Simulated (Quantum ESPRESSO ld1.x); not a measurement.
All-electron atom: Po60+ in [Ar] 3d6 (the NIST ground configuration). Method: Dirac Kohn-Sham, BLYP, spin-unpolarised, spherical densities, point nucleus; open shells are shared between the two j in proportion to 2j + 1; computed with ld1.x of Quantum ESPRESSO 7.5.

Radial electron density D(r) = 4 pi r^2 rho(r):

```
   r/bohr * D(r) (the largest magnitude, 151, reaches the edge; | marks zero)
 0.001586 |         *
 0.001759 |          *
 0.001968 |            *
 0.002184 |              *
 0.002442 |                *
 0.002732 |                  *
 0.003031 |                    *
  0.00339 |                       *
 0.003762 |                          *
 0.004208 |                             *
 0.004669 |                               *
 0.005222 |                                  *
 0.005795 |                                     *
 0.006481 |                                       *
 0.007192 |                                         *
 0.008044 |                                           *
 0.008926 |                                            *
 0.009984 |                                            *
  0.01117 |                                            *
  0.01239 |                                           *
  0.01386 |                                          *
  0.01538 |                                         *
   0.0172 |                                        *
  0.01909 |                                       *
  0.02135 |                                       *
  0.02369 |                                       *
  0.02649 |                                         *
   0.0294 |                                           *
  0.03288 |                                               *
  0.03678 |                                                  *
  0.04081 |                                                     *
  0.04565 |                                                      *
  0.05065 |                                                     *
  0.05665 |                                                   *
  0.06286 |                                              *
  0.07031 |                                         *
  0.07802 |                                     *
  0.08726 |                                  *
  0.09683 |                                 *
   0.1083 |                                   *
   0.1202 |                                     *
   0.1344 |                                      *
   0.1503 |                                     *
   0.1668 |                                 *
   0.1866 |                          *
    0.207 |                   *
   0.2316 |            *
    0.257 |      *
   0.2874 |   *
   0.3189 | *
   0.3567 |*
   0.3958 *
   0.4427 *
   0.4912 *
   0.5495 *
```

D(r) has 3 maxima, at r = 0.0103, 0.0464, 0.135 bohr, and minima at 0.0208, 0.0953 bohr, inside which lie 2.06, 11.20 electrons.

Cost: the calculation behind this needed 1.1 s of wall time on one thread (processor not recorded).
